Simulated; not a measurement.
Two isomers of C3H8OSi: A = `CC[SiH]1CO1`, B = `C1CO[SiH2]C1`.

Gas-phase electronic energies from the program, PBE0-D4/def2-TZVP geometries. CCSD(T)/CBS adds triple-zeta CCSD(T) − MP2 to the extrapolated MP2 energy (def2 sets, frozen cores). Functionals use def2-TZVPP. B3LYP here is the variant with VWN-RPA as its local correlation; programs differ in this. One conformer a species, not always the lowest.

(1) Which isomer does CCSD(T)/CBS put lower? Give the gap. (Best estimate.)

(2) Give E(B) − E(A) in kJ/mol with CCSD(T)/def2-SVP, PBE-D4, ωB97M-V, BLYP-D4, B3LYP, LDA (SPW92), B2PLYP. (Estimate.)

(3) Does the order hold for the free energy at 298.15 K (harmonic terms from PBE0-D4)? (Estimate.)

Largest T1 diagnostic: 0.012.

Results:

(1) The calculation gave: B, by 120.0 kJ/mol.

(2) The program gave: CCSD(T)/def2-SVP -137.1, PBE-D4 -103.4, ωB97M-V -118.4, BLYP-D4 -103.0, B3LYP -109.2, LDA (SPW92) -121.4, B2PLYP -114.6. None reverses the order clearly.

(3) The calculation gave: Yes: G(B) − G(A) = -111.9 kJ/mol, for one conformer each. Modes under 60 cm⁻¹, often nearly free rotors, make the harmonic entropy too high.

In def2-TZVPP, CCSD(T) changes the Hartree–Fock value by +18.7 kJ/mol (the triples alone add +3.6 kJ/mol) and MP2 changes it by +18.9 kJ/mol. From BLYP to BHLYP (50 % exact exchange), in def2-TZVPP and without D4, E(B) − E(A) moves by −32.3 kJ/mol.

Wall times of runs on species here (13 atoms): BLYP-D4/def2-TZVPP single point (2 runs), 2.2 to 2.4 s each; CCSD(T)/def2-SVP single point (2 runs), 6.5 to 7 s each; wB97M-V/def2-TZVPP single point (2 runs), 13 s each; CCSD(T)/def2-TZVPP single point (2 runs), 3.6 to 3.9 min each. They ran on 4 threads of Arm Neoverse V1. The hosts were shared, and the program was a development build.
